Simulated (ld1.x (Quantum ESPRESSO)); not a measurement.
**phosphorus: ultrasoft pseudisation with LDA (PZ), non-relativistic reference atom.**

The input file (ld1.x (Quantum ESPRESSO) 7.5):

```
&input
   title='P', zed=15., rel=0, dft='PZ', iswitch=3,
   config='[Ne] 3s1.75 3p3.25',
   nld=2, rlderiv=0.90, eminld=-15.0, emaxld=5.0, deld=0.04
 /
 &inputp
   pseudotype=3, tm=.true., lloc=-1, rcloc=0.75,
   nlcc=.true., new_core_ps=.true.,
   file_pseudopw='P.UPF', file_wfcaegen='ae.wfc', file_wfcncgen='nc.wfc', file_beta='beta', file_chi='chi', file_wfcusgen='us.wfc'
 /
4
2S  1  0   2.00   0.00  0.70  0.70  0.0
3S  2  0   1.75   0.00  0.70  0.70  0.0
2P  2  1   6.00   0.00  0.70  0.80  0.0
3P  3  1   3.25   0.00  0.70  0.80  0.0
 &test
   configts(1)='2s2 2p6 3s1.75 3p3.25'
 /
```

Command:

```bash
ld1.x < P.in > P.out
```

The program printed (shortened: banner, matrices, multipoles, cross overlaps and the repeated all-electron block are left out):

```
[... start of the log left out ...]
     Warning: convergence not achieved
       Zero norm: self consistency problem; state:  3 (l=  0, j=0.0)
     Computing logarithmic derivative in   0.90323
     Computing the partial wave expansion
     R is outside the sphere for l=    0 j= 0.00
     R is outside the sphere for l=    0 j= 0.00
     R is outside the sphere for l=    1 j= 0.00
     R is outside the sphere for l=    1 j= 0.00

     ---------------------- Testing the pseudopotential ----------------------

     P

     atomic number is 15.00   valence charge is 13.00
     dft =PZ   lsd =0 sic =0 latt =0  beta=0.20 tr2=1.0E-14
     mesh =1147 r(mesh) = 101.18493 xmin = -7.00 dx = 0.01250

     n l     nl             e AE (Ry)        e PS (Ry)    De AE-PS (Ry)
     1 0     2S   1( 2.00)      -12.68551      -14.90737        2.22185  !
     2 1     2P   1( 6.00)       -9.17984      -11.41160        2.23176  !
     2 0     3S   1( 1.75)       -1.03822       -1.03822        0.00000
     3 1     3P   1( 3.25)       -0.42298       -0.00000       -0.42298  !

     eps = 4.7E-05  iter =201

     Etot =    -679.726081 Ry,    -339.863040 Ha,   -9248.144460 eV
     Etotps =  -232.593949 Ry,    -116.296974 Ha,   -3164.601888 eV

     Ekin =      77.688469 Ry,      38.844235 Ha,    1057.005475 eV
     Encl =    -420.980996 Ry,    -210.490498 Ha,   -5727.738243 eV
     Ehrt =     128.119850 Ry,      64.059925 Ha,    1743.159367 eV
     Ecxc =     -34.461539 Ry,     -17.230770 Ha,    -468.873125 eV
     (Ecc =     -10.865828 Ry,      -5.432914 Ha,    -147.837123 eV)
     Epseu=      17.040267 Ry,       8.520133 Ha,     231.844638 eV

     ---------------------- End of pseudopotential test ----------------------
```

The run took about 2.3 s on one core of a shared server CPU.
